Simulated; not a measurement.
Species: F III. Configuration: [He] 2p3 3s2 (not the ground configuration). Method: scalar-relativistic Kohn-Sham, SOGGA, spin-polarised, spherical densities, finite nucleus; open shells are filled with parallel spins first; Fermi nuclear charge, rms radius 2.8976 fm; computed with a radial shooting solver on a logarithmic mesh with Libxc functionals.

Local quantities along the radius. ELF = 1/(1 + alpha^2) is the electron localisation function; alpha = (tau - tau_W)/tau_unif compares the Pauli kinetic energy density with that of the uniform gas (summed over spins); 4 pi r^2 rho is in e/bohr; r v_xc is r times the local exchange-correlation potential of spin up (hartree bohr); s = |grad rho|/(2 (3 pi^2)^(1/3) rho^(4/3)) is the reduced gradient. tau is taken from the large components.

| r (bohr) | ELF | alpha | 4 pi r^2 rho | r v_xc | s |
|---|---|---|---|---|---|
| 0.007868 | 1.000 | 0.005021 | 0.2944 | -0.07347 | 0.4145 |
| 0.008871 | 1.000 | 0.005135 | 0.3674 | -0.08034 | 0.4155 |
| 0.009922 | 1.000 | 0.005260 | 0.4508 | -0.08746 | 0.4170 |
| 0.01119 | 1.000 | 0.005417 | 0.5599 | -0.09592 | 0.4189 |
| 0.01251 | 1.000 | 0.005587 | 0.6836 | -0.1046 | 0.4213 |
| 0.01411 | 1.000 | 0.005802 | 0.8440 | -0.1150 | 0.4243 |
| 0.01578 | 1.000 | 0.006038 | 1.024 | -0.1256 | 0.4276 |
| 0.01779 | 1.000 | 0.006335 | 1.255 | -0.1380 | 0.4319 |
| 0.0199 | 1.000 | 0.006664 | 1.511 | -0.1508 | 0.4366 |
| 0.02244 | 1.000 | 0.007084 | 1.835 | -0.1656 | 0.4424 |
| 0.0251 | 1.000 | 0.007554 | 2.188 | -0.1807 | 0.4486 |
| 0.0283 | 1.000 | 0.008163 | 2.625 | -0.1982 | 0.4563 |
| 0.03165 | 1.000 | 0.008855 | 3.091 | -0.2158 | 0.4646 |
| 0.03569 | 1.000 | 0.009767 | 3.655 | -0.2359 | 0.4749 |
| 0.03991 | 1.000 | 0.01082 | 4.238 | -0.2559 | 0.4859 |
| 0.045 | 1.000 | 0.01225 | 4.919 | -0.2785 | 0.4995 |
| 0.05034 | 1.000 | 0.01395 | 5.595 | -0.3006 | 0.5141 |
| 0.05675 | 1.000 | 0.01631 | 6.346 | -0.3250 | 0.5322 |
| 0.06348 | 1.000 | 0.01920 | 7.047 | -0.3483 | 0.5517 |
| 0.071 | 0.999 | 0.02305 | 7.720 | -0.3717 | 0.5742 |
| 0.08006 | 0.999 | 0.02869 | 8.371 | -0.3966 | 0.6022 |
| 0.08955 | 0.999 | 0.03605 | 8.873 | -0.4190 | 0.6327 |
| 0.101 | 0.998 | 0.04736 | 9.253 | -0.4416 | 0.6706 |
| 0.1129 | 0.996 | 0.06287 | 9.423 | -0.4608 | 0.7117 |
| 0.1273 | 0.992 | 0.08793 | 9.376 | -0.4786 | 0.7627 |
| 0.1424 | 0.985 | 0.1240 | 9.105 | -0.4920 | 0.8171 |
| 0.1606 | 0.967 | 0.1850 | 8.583 | -0.5026 | 0.8824 |
| 0.1796 | 0.929 | 0.2756 | 7.913 | -0.5089 | 0.9479 |
| 0.2025 | 0.845 | 0.4289 | 7.063 | -0.5122 | 1.017 |
| 0.2265 | 0.706 | 0.6450 | 6.225 | -0.5131 | 1.070 |
| 0.2554 | 0.521 | 0.9596 | 5.373 | -0.5131 | 1.094 |
| 0.2856 | 0.378 | 1.283 | 4.701 | -0.5150 | 1.063 |
| 0.3221 | 0.299 | 1.532 | 4.179 | -0.5251 | 0.9577 |
| 0.3602 | 0.290 | 1.565 | 3.898 | -0.5492 | 0.8110 |
| 0.4062 | 0.336 | 1.405 | 3.801 | -0.5929 | 0.6575 |
| 0.4543 | 0.418 | 1.179 | 3.843 | -0.6419 | 0.5663 |
| 0.5122 | 0.526 | 0.9488 | 3.938 | -0.6917 | 0.5415 |
| 0.5729 | 0.617 | 0.7880 | 3.979 | -0.7312 | 0.5768 |
| 0.646 | 0.680 | 0.6856 | 3.887 | -0.7626 | 0.6614 |
| 0.7225 | 0.703 | 0.6498 | 3.629 | -0.7776 | 0.7760 |
| 0.8081 | 0.691 | 0.6683 | 3.206 | -0.7748 | 0.9236 |
| 0.9112 | 0.632 | 0.7636 | 2.622 | -0.7483 | 1.118 |
| 1.019 | 0.513 | 0.9734 | 2.040 | -0.7026 | 1.320 |
| 1.149 | 0.321 | 1.456 | 1.484 | -0.6427 | 1.488 |
| 1.285 | 0.160 | 2.292 | 1.110 | -0.5756 | 1.440 |
| 1.449 | 0.085 | 3.289 | 0.9057 | -0.4743 | 1.013 |
| 1.621 | 0.099 | 3.022 | 0.8842 | -0.5700 | 0.5266 |
| 1.828 | 0.271 | 1.641 | 0.9664 | -0.5935 | 0.3497 |
| 2.044 | 0.666 | 0.7083 | 1.049 | -0.6274 | 0.4369 |
| 2.305 | 0.934 | 0.2655 | 1.062 | -0.6963 | 0.6548 |
| 2.578 | 0.988 | 0.1081 | 0.9668 | -0.7272 | 0.9312 |
| 2.907 | 0.998 | 0.04378 | 0.7642 | -0.6825 | 1.318 |
| 3.251 | 1.000 | 0.01998 | 0.5359 | -0.5774 | 1.800 |
| 3.666 | 1.000 | 0.009044 | 0.3158 | -0.4722 | 2.522 |
| 4.1 | 1.000 | 0.004407 | 0.1675 | -0.4383 | 3.531 |
| 4.623 | 1.000 | 0.002055 | 0.07213 | -0.4033 | 5.305 |
| 5.171 | 1.000 | 0.001019 | 0.02762 | -0.3150 | 8.176 |
| 5.83 | 1.000 | 0.0004834 | 0.008038 | -0.2200 | 13.79 |
| 6.521 | 1.000 | 0.0002401 | 0.002059 | -0.1449 | 23.90 |
| 7.352 | 1.000 | 0.0001116 | 0.0003742 | -0.08476 | 46.49 |

On this mesh the ELF has minima near r = 0.36, 1.4 bohr, which separate the shells, and maxima near 0.72 (0.70).

The calculation behind this took 0.18 s (wall time) on one thread of Arm Neoverse N1. The host was shared with other jobs, which can slow a run.
